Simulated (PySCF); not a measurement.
MTl cations for M along the sixth-period p block

r²SCAN with double-zeta basis sets in PySCF, for the lowest determinant that a PBE0 search found; no spin–orbit coupling. De refers to high-spin ground-configuration atoms (the charge goes to the atom of lower measured ionisation energy or higher electron affinity, which is not always the lowest computed limit). A positive dipole points towards Tl; it is taken about the centre of mass and depends on that origin.

```tsv
M	basis	charged atom	state (unpaired electrons)	Re (Å)	ωe (cm⁻¹)	De (eV)	μ (D)
Tl	def2-SVP	Tl+	doublet (σ ↑)	3.674	48.8	1.44	n/a
Pb	cc-pVDZ-PP	Tl+	triplet (σ ↑, π ↑)	3.393	59.6	n/a	1.41
Bi	def2-SVP	Tl+	quartet (σ ↑, π ↑↑)	3.318	59.7	n/a	3.07
At	def2-SVP	Tl+	doublet (π ↑)	3.428	64.0	n/a	4.15
```

The shortest bond is that of TlBi⁺ (3.318 Å), the longest that of Tl₂⁺ (3.674 Å).

The rows differ in basis set, which adds steps of its own.

The state changes along the series, so neighbouring rows are not always alike in their bonding.

These are scalar-relativistic numbers at best; spin–orbit coupling would shift them, the dissociation energy most. States were picked by a PBE0 search and need not be the measured ground states.
